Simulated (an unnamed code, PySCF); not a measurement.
C3H10BeSSi (SMILES C[Si](C)(C)[Be][SH]), singlet, geometry from GFN2-xTB (such geometries of metal compounds can be far from the true shape), with bond 15-7 at 2.4 times its length. Base run: CASSCF(4,5)/STO-3G (PySCF).

PySCF was given this input:
```python
from pyscf import gto, scf, mcscf
import numpy

mol = gto.Mole()
mol.atom = '''
    Be    0.520386    1.121962    0.381580
    S     1.043404    2.928449    0.742520
    H     2.044205    2.824492    1.593034
    Si   -0.301325   -0.828202   -0.217474
    C    -2.183272   -1.022109    0.101941
    C     0.490453   -2.320283    0.691332
    C    -0.092009   -1.244813   -2.078589
    H    -2.549194   -1.992668   -0.221636
    H    -2.416153   -0.921069    1.157667
    H    -2.752565   -0.265358   -0.429517
    H     0.352136   -2.246521    1.765833
    H     1.558895   -2.373670    0.504816
    H     0.057078   -3.263651    0.371646
    H     0.956083   -1.270527   -2.361226
    H    -1.260233    0.534226   -3.582690
    H    -0.520202   -2.212449   -2.325429
'''
mol.basis = 'sto-3g'
mol.charge = 0
mol.spin = 0
mol.verbose = 3
mol.build()

mf = scf.RHF(mol)
mf.kernel()
mc = mcscf.CASSCF(mf, 5, 4)
mc.fix_spin_(ss=0.0)
mc.kernel()
occ = numpy.linalg.eigvalsh(mc.fcisolver.make_rdm1(mc.ci, mc.ncas, mc.nelecas))[::-1]
ss = mc.fcisolver.spin_square(mc.ci, mc.ncas, mc.nelecas)[0]
print('natural occupations', occ.round(4), ' <S^2>', round(ss, 4))
```

Programs used: unnamed code, PySCF; a row that names a program was run with it.

The base run was repeated with changes; each row names its change, and settings that it needs were set with it.

```tsv
change	ΔE vs base (kcal/mol)	natural occupations	<S^2> of the state
base	0.000	1.98 1.31 0.69 0.01 0.00	0.00
correction = SC-NEVPT2	-141.5	1.98 1.31 0.69 0.01 0.00	0.00
start = MP2 natural orbitals	-4.67	1.97 1.32 0.68 0.02 0.00	0.00
active space = 4 electrons, 6 orbitals	?	?	0.00
code = unnamed	?	-	-
active space = 4 electrons, 3 orbitals	5.48	2.00 1.31 0.69	0.00
fix_spin_ = off	0.000	1.98 1.31 0.69 0.01 0.00	0.00
orbitals = fixed (CASCI); correction = SC-NEVPT2	-141.0	1.99 1.32 0.68 0.01 0.00	0.00
active space = 8 electrons, 9 orbitals	-19.75	1.97 1.97 1.97 1.31 0.69 0.03 0.03 0.01 0.01	0.00
orbitals = fixed (CASCI)	10.63	1.99 1.32 0.68 0.01 0.00	0.00
state_average = 2 states	?	-	-
```

Fill in the missing entries.


- active space = 4 electrons, 6 orbitals, ΔE vs base (kcal/mol): -2.66
- active space = 4 electrons, 6 orbitals, natural occupations: 1.97 1.31 0.69 0.02 0.01 0.01
- code = unnamed, ΔE vs base (kcal/mol): -5.63
- state_average = 2 states, ΔE vs base (kcal/mol): 8.68

Active orbitals are taken around the Fermi level unless the row says otherwise; CASSCF can end in different local minima, and two programs can end on different orbitals. State-averaged rows give the lowest state.
